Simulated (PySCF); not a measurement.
Isomers of C6H7F3O3, one GFN2-xTB conformer each. Single-point energies are computed at PBE0/pcSseg-1 (PySCF, gas phase, no added dispersion term), electronic only.

| SMILES | GFN2-xTB relative energy (kJ/mol) |
| --- | --- |
| C/C(CO)=C(/OC=O)C(F)(F)F | 36.8 |
| FC(F)(F)O[C@H]1OCC12COC2 | 41.1 |
| COC(=O)CCC(=O)C(F)(F)F | 0.0 |

Conformers: `[CH3:1]/[C:2]([CH2:3][OH:4])=[C:5](/[O:6][CH:7]=[O:8])[C:9]([F:10])([F:11])[F:12]` with C1–C2–C3–O4 74°, C2–C3–O4–H 65°, C2–C5–O6–C7 64°, C5–O6–C7–O8 -3°; `[F:1][C:2]([F:3])([F:4])[O:5][C@H:6]1[O:7][CH2:8][C:9]12[CH2:10][O:11][CH2:12]2` with C2–O5–C6–O7 78°; `[CH3:1][O:2][C:3](=[O:4])[CH2:5][CH2:6][C:7](=[O:8])[C:9]([F:10])([F:11])[F:12]` with C1–O2–C3–O4 -1°, O2–C3–C5–C6 -176°, C3–C5–C6–C7 64°, C5–C6–C7–O8 15°.

Problem. What does PBE0/pcSseg-1 give for the same structures?

Solution. 
```json
{"SMILES": "COC(=O)CCC(=O)C(F)(F)F", "PBE0/pcSseg-1 E (Eh)": "-757.21083", "PBE0/pcSseg-1 (kJ/mol)": "0.0", "GFN2-xTB (kJ/mol)": "0.0", "point group": "C1"}
{"SMILES": "C/C(CO)=C(/OC=O)C(F)(F)F", "PBE0/pcSseg-1 E (Eh)": "-757.17776", "PBE0/pcSseg-1 (kJ/mol)": "86.8", "GFN2-xTB (kJ/mol)": "36.8", "point group": "C1"}
{"SMILES": "FC(F)(F)O[C@H]1OCC12COC2", "PBE0/pcSseg-1 E (Eh)": "-757.13313", "PBE0/pcSseg-1 (kJ/mol)": "204.0", "GFN2-xTB (kJ/mol)": "41.1", "point group": "C1"}
```

Both levels put the same isomer lowest; measured from each level's own lowest isomer, the values differ by up to 162.9 kJ/mol (FC(F)(F)O[C@H]1OCC12COC2: 41.1 against 204.0). As drawn, the lowest has a C=O bond and a C(=O)–O unit, which the highest lacks; the highest has a four-membered ring and a quaternary carbon, which the lowest lacks.

Problem. Which frontier levels, dipoles and rotational constants go with these structures?

Solution. 
```
                  SMILES  HOMO (eV, PBE0/pcSseg-1)  LUMO (eV)  dipole (D)       A, B, C (MHz)
  COC(=O)CCC(=O)C(F)(F)F                     -8.31      -1.47        3.89  2163, 447.1, 433.7
C/C(CO)=C(/OC=O)C(F)(F)F                     -7.95      -1.14        1.90  1324, 772.6, 579.6
FC(F)(F)O[C@H]1OCC12COC2                     -7.70       0.94        2.78  1840, 575.0, 512.8
```

Timing: 3 timed runs behind this (PBE0/pcSseg-1 NMR shielding; inputs of 19 atoms) took 58 to 61 s of wall time each, on one thread of Arm Neoverse V1 or Arm Neoverse V2 (where recorded). Some hosts were shared with other jobs, which can slow a run.
